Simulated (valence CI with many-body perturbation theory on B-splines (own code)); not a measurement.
Level structure of Th XL

Computed by configuration interaction combined with many-body perturbation theory (CI+MBPT): five valence electrons over a frozen Dirac-Fock core [Kr] 4d10, a basis of 7 s, 7 p, 7 d, 7 f, 4 g, 2 h functions for each j, with the one-electron correlation potential Σ1 (screened to all orders), the two-electron term Σ2, the three-electron term Σ3, Breit, model QED; selected single and double excitations, second order for the rest, scaled by the run's own slope (own B-spline code, finite nucleus).

The last digits are not significant, and no measured levels were compared; by estimate large intervals hold to a few tenths of a per cent, small ones and those within an open d or f shell to about a per cent. Among the levels kept, up to 950 cm⁻¹ of a level comes from second order outside the variational space, and about a tenth of that is noise between levels of different J, which matters for small intervals. Only levels of the ground parity were solved; by the run's estimate the other parity begins above the list, which can be wrong where configurations are misplaced.

Levels 46 to 90 of 194, with energies above the lowest level, (4f5/2^5) J=5/2. "Leading %" is the weight of the configuration and term that name the level; weights of strongly mixed levels are sums over their largest components and can fall short. In the jj column 3d3/2^4 stands for four electrons in 3d with j = 3/2.

```
No.  Configuration  Term     J  E (eV)  Leading %               Leading jj  Second component
 46            4f⁵   ⁴I°  11/2  32.141         40   4f5/2^3 4f7/2^2 (52 %)      16 % 4f⁵ ²I°
 47            4f⁵   ⁴F°   9/2  32.377         28   4f5/2^3 4f7/2^2 (73 %)      18 % 4f⁵ ⁴I°
 48            4f⁵   ⁴G°   7/2  32.926         29   4f5/2^3 4f7/2^2 (57 %)      15 % 4f⁵ ²G°
 49            4f⁵   ⁴F°   5/2  32.951         35   4f5/2^3 4f7/2^2 (89 %)      32 % 4f⁵ ²D°
 50            4f⁵   ⁶H°  13/2  32.996         34   4f5/2^2 4f7/2^3 (65 %)      24 % 4f⁵ ⁴L°
 51            4f⁵   ⁶H°  15/2  33.321         28   4f5/2^2 4f7/2^3 (70 %)      26 % 4f⁵ ²K°
 52            4f⁵   ²I°  13/2  33.835         25   4f5/2^3 4f7/2^2 (85 %)      23 % 4f⁵ ⁴H°
 53            4f⁵   ²H°  11/2  34.138         32   4f5/2^3 4f7/2^2 (53 %)      19 % 4f⁵ ⁴I°
 54            4f⁵   ⁴D°   3/2  34.394         44   4f5/2^2 4f7/2^3 (55 %)      16 % 4f⁵ ²P°
 55            4f⁵   ⁴G°   9/2  35.238         32   4f5/2^3 4f7/2^2 (52 %)      19 % 4f⁵ ²H°
 56            4f⁵   ⁴G°   5/2  35.295         46   4f5/2^2 4f7/2^3 (84 %)      28 % 4f⁵ ⁴F°
 57            4f⁵   ⁴K°  17/2  35.341         53   4f5/2^2 4f7/2^3 (91 %)      30 % 4f⁵ ⁴M°
 58            4f⁵   ⁴P°   1/2  35.479         64   4f5/2^3 4f7/2^2 (68 %)      25 % 4f⁵ ⁴D°
 59            4f⁵   ⁴H°   7/2  35.762         29   4f5/2^2 4f7/2^3 (57 %)      17 % 4f⁵ ⁴F°
 60            4f⁵   ⁴M°  19/2  36.617         55   4f5/2^2 4f7/2^3 (94 %)      30 % 4f⁵ ²M°
 61            4f⁵   ²G°   9/2  36.742         30   4f5/2^2 4f7/2^3 (74 %)      26 % 4f⁵ ⁴H°
 62            4f⁵   ⁴K°  15/2  36.924         53   4f5/2^2 4f7/2^3 (94 %)      24 % 4f⁵ ⁴L°
 63            4f⁵   ⁴F°   7/2  37.014         25   4f5/2^2 4f7/2^3 (54 %)      18 % 4f⁵ ⁴H°
 64            4f⁵   ⁴G°  11/2  37.482         22   4f5/2^2 4f7/2^3 (50 %)      17 % 4f⁵ ⁶F°
 65            4f⁵   ⁴I°   9/2  37.602         22   4f5/2^2 4f7/2^3 (70 %)      20 % 4f⁵ ⁴F°
 66            4f⁵   ⁴M°  21/2  37.945         50   4f5/2^2 4f7/2^3 (90 %)      49 % 4f⁵ ²O°
 67            4f⁵   ⁴L°  19/2  38.017         54   4f5/2^2 4f7/2^3 (97 %)      39 % 4f⁵ ²N°
 68            4f⁵   ⁴H°  13/2  38.034         35   4f5/2^2 4f7/2^3 (50 %)      26 % 4f⁵ ²K°
 69            4f⁵   ⁴P°   1/2  38.378         55   4f5/2^2 4f7/2^3 (64 %)      31 % 4f⁵ ⁴D°
 70            4f⁵   ⁴D°   3/2  38.682         27   4f5/2^2 4f7/2^3 (54 %)      25 % 4f⁵ ⁴F°
 71            4f⁵   ²M°  17/2  38.761         41   4f5/2^2 4f7/2^3 (77 %)      26 % 4f⁵ ⁴L°
 72            4f⁵   ²F°   5/2  39.113         25   4f5/2^2 4f7/2^3 (72 %)      21 % 4f⁵ ⁴D°
 73            4f⁵   ⁴D°   7/2  39.255         24   4f5/2^2 4f7/2^3 (47 %)      18 % 4f⁵ ⁴H°
 74            4f⁵   ⁴H°  11/2  39.467         31   4f5/2^2 4f7/2^3 (75 %)      25 % 4f⁵ ⁴G°
 75            4f⁵   ⁴G°   9/2  39.564         31   4f5/2^3 4f7/2^2 (59 %)      21 % 4f⁵ ²H°
 76            4f⁵   ⁴P°   5/2  40.191         24   4f5/2^2 4f7/2^3 (66 %)      21 % 4f⁵ ⁴F°
 77            4f⁵   ²K°  13/2  40.258         42   4f5/2^2 4f7/2^3 (66 %)      26 % 4f⁵ ⁴H°
 78            4f⁵   ²L°  17/2  40.449         45   4f5/2^3 4f7/2^2 (54 %)      29 % 4f⁵ ⁴K°
 79            4f⁵   ⁴H°   7/2  40.631         37   4f5/2^2 4f7/2^3 (69 %)      30 % 4f⁵ ⁴F°
 80            4f⁵   ²H°  11/2  40.675         22   4f5/2^2 4f7/2^3 (73 %)      20 % 4f⁵ ⁴I°
 81            4f⁵   ⁴I°  15/2  40.868         44   4f5/2^2 4f7/2^3 (67 %)      32 % 4f⁵ ²L°
 82            4f⁵   ⁴G°   5/2  41.108         28   4f5/2^2 4f7/2^3 (74 %)      25 % 4f⁵ ⁴D°
 83            4f⁵   ²H°  11/2  41.449         36   4f5/2^2 4f7/2^3 (56 %)      24 % 4f⁵ ⁴G°
 84            4f⁵   ⁴F°   3/2  41.479         28   4f5/2^2 4f7/2^3 (64 %)      17 % 4f⁵ ⁶P°
 85            4f⁵   ²O°  23/2  41.617        100  4f5/2^2 4f7/2^3 (100 %)                  
 86            4f⁵   ⁴I°  13/2  41.637         28   4f5/2^2 4f7/2^3 (46 %)      28 % 4f⁵ ²I°
 87            4f⁵   ⁴K°  15/2  42.125         36   4f5/2^2 4f7/2^3 (53 %)      25 % 4f⁵ ²L°
 88            4f⁵   ²H°   9/2  42.210         30   4f5/2^2 4f7/2^3 (70 %)      26 % 4f⁵ ⁴F°
 89            4f⁵   ²G°   7/2  42.218         49   4f5/2^2 4f7/2^3 (85 %)      25 % 4f⁵ ²F°
 90            4f⁵   ²D°   3/2  42.549         44   4f5/2^2 4f7/2^3 (75 %)      18 % 4f⁵ ⁴P°
```

Where two levels of one J and parity lie close, their mixing, g and order are uncertain.

The calculation behind this took 5.1 min (wall time) on one thread of Intel Xeon at 2.3 GHz. The host was shared with other jobs, which can slow a run.
